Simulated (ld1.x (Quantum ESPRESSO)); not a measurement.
LDA (PZ) RRKJ dataset for Cf, scalar-relativistic all-electron reference.

Cf, norm-conserving RRKJ (Kleinman–Bylander form), made with ld1.x (Quantum ESPRESSO) 7.5 (LDA (PZ), scalar-relativistic). Core [Xe] 4f14 5d10, reference 5f10 6s2 6p6 6d0 7s2 7p0. Waves: 6p (bound): rc 2.50 bohr; 6d (bound, empty): rc 3.45 bohr; 5f (bound): rc 1.10 bohr; 6s (bound): rc 1.60 bohr. Local part: the s channel. Core correction: Bessel-smoothed model core, default radius (core density twice the valence density).

Occupied shells without a wave of their own: 7s. They enter only through the test configuration that unscreens the potential, and ld1.x also counts them in the model core charge.

Poles of the logarithmic derivatives, all-electron (AE) and pseudo (PS). s: poles at 0.6 (AE) and 0.5, 4.6 (PS) Ry. p: poles at -1.8, 1.8 (AE) and -1.8, 1.6 (PS) Ry. d: poles at 0.4, 3.6 (AE) and 0.4, 3.7 (PS) Ry. f: poles at -0.3, 2.4 (AE) and -0.3, 2.4 (PS) Ry. Test radius 3.75 bohr.

- Cutoffs needed: 160 Ry and 200 Ry (the cutoffs (Ry, on a coarse ladder) from which the occupation-weighted sum of valence levels, in a spherical-Bessel basis at the reference potential, stays within 10 and 1 mRy of its value at 400 Ry)
- Ghost test: no extra level below or beside the all-electron valence levels (p, d, f, s tested) (spherical-Bessel basis up to 400 Ry, 20 bohr box)
- Largest excitation error: -1930 meV (all-electron minus pseudo) for 5f8 6s2 6p6 6d0 7s0 7p0, out of 7 test configurations

ld1.x takes every shell without a wave as core, so the model core holds the 7s electrons as well and exchange and correlation see them twice. This cancels in the reference configuration, but the file is broken for other ones, and its errors say nothing about a proper core correction.

Timing: the calculation behind this needed 3 s of wall time on one thread (processor not recorded).
